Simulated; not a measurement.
Reactions of C3H8AlN, SMILES `C=[N][AlH][CH2]C`.

Isolated molecules relaxed with PBE0-D4/def2-TZVP; ΔE leaves out vibrations. CCSD(T)/CBS is the MP2 limit (def2-TZVPP, def2-QZVPP) plus CCSD(T) − MP2 in def2-TZVPP, frozen cores. This one scheme is used for every species. DFT in def2-TZVPP. B3LYP here is the variant with VWN-RPA as its local correlation; programs differ in this. For Br, Se outer-core shells are correlated without core-valence functions, which leaves a few kJ/mol of doubt a bond. Scalar relativity is left out up to krypton. One conformer a species, not always the lowest.

```
                                                     reaction  ωB97M-V (kJ/mol)  B3LYP-D4 (kJ/mol)  CCSD(T)/CBS(def2) (kJ/mol)
           `C=[N][AlH][CH2]C` + H₂S → `C=[N][AlH][SH]` + `CC`              -127               -129                        -130
        `C=[N][AlH][CH2]C` + SiH₄ → `C=[N][AlH][SiH3]` + `CC`               -17                -25                         -24
`C=[N][AlH][CH2]C` + `[SiH3]Br` → `C=[N][AlH][SiH2]Br` + `CC`               -20                -30                         -27
                   `C=[N][AlH][CH2]C` → `C=[N][AlH2]` + `C=C`               136                125                         131
         `C=[N][AlH][CH2]C` + H₂O → `C[CH2][AlH][OH]` + `C=N`               -63                -59                         -62
         `C=[N][AlH][CH2]C` + H₂S → `C[CH2][AlH][SH]` + `C=N`               -44                -38                         -48
       `C=[N][AlH][CH2]C` + H₂Se → `C[CH2][AlH][SeH]` + `C=N`               -51                -45                         -57
                      `C=[N][AlH][CH2]C` → `C/C=C\[NH][AlH2]`               -17                -19                         -19
          `C=[N][AlH][CH2]C` + NH₃ → `C=[N][AlH][NH2]` + `CC`              -100               -103                        -101
     `C=[N][AlH][CH2]C` + `C#CCO` → `C#CCOCC` + `C=[N][AlH2]`                50                 48                          52
```

Largest T1 diagnostic: 0.015, for `C=[N][AlH][SiH3]`.

Wall times of runs on species here (3 to 14 atoms): PBE0-D4/def2-TZVPP single point (21 runs), 0.2 to 8.5 s each; B97M-V/def2-TZVPP single point (20 runs), 0.55 to 26 s each; wB97M-V/def2-TZVPP single point (21 runs), 0.55 to 32 s each; PBE0-D4/def2-TZVP relaxation (21 runs), 0.6 s to 3.9 min each; CCSD(T)/def2-TZVPP single point (21 runs), 0.3 s to 13 min each; PBE0-D4/def2-TZVP vibrational analysis (20 runs), 0.8 s to 6.4 min each. They ran on 2 to 4 threads of various AMD EPYC, Arm Neoverse and Intel Xeon processors (where recorded). Some hosts were shared with other jobs. The program was a development build.
